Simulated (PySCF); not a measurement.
Excitations are Tamm–Dancoff values on a coarser integration grid. The basis has no diffuse functions, so Rydberg states are missing or too high.

Cartesian coordinates (Å):
```xyz
19

O     -0.9889     2.0834    -0.1064
C     -1.0126     0.8961     0.6631
C     -0.0946    -0.1556     0.0283
C     -0.1151    -1.4156     0.9055
C     -0.5788    -0.4879    -1.3915
C      1.3323     0.4122    -0.0280
O      2.2011    -0.5632    -0.5728
H     -1.6022     2.7161     0.2854
H     -2.0366     0.4746     0.7238
H     -0.6769     1.0881     1.7035
H     -1.1266    -1.8505     0.9502
H      0.5704    -2.1713     0.4979
H      0.2060    -1.1906     1.9364
H      0.1260    -1.1739    -1.8816
H     -0.6584     0.4278    -1.9952
H     -1.5715    -0.9660    -1.3628
H      1.6430     0.6943     1.0004
H      1.3219     1.3361    -0.6335
H      3.0613    -0.1543    -0.7228
```
Charge 0, multiplicity 1.

**Question.** Give the total energy, T1 excitation (TDA), HOMO, S1–T1 gap (TDA) and S1 excitation (TDA) at the level PBE0-D3(BJ)/def2-TZVP // B3LYP-D3(BJ)/def2-SVP (PySCF).

**Answer.** 
* **total energy**: -9467.93 eV
* **T1 excitation (TDA)**: 6.75 eV
* **HOMO**: -7.63 eV
* **S1–T1 gap (TDA)**: 0.38 eV
* **S1 excitation (TDA)**: 7.14 eV
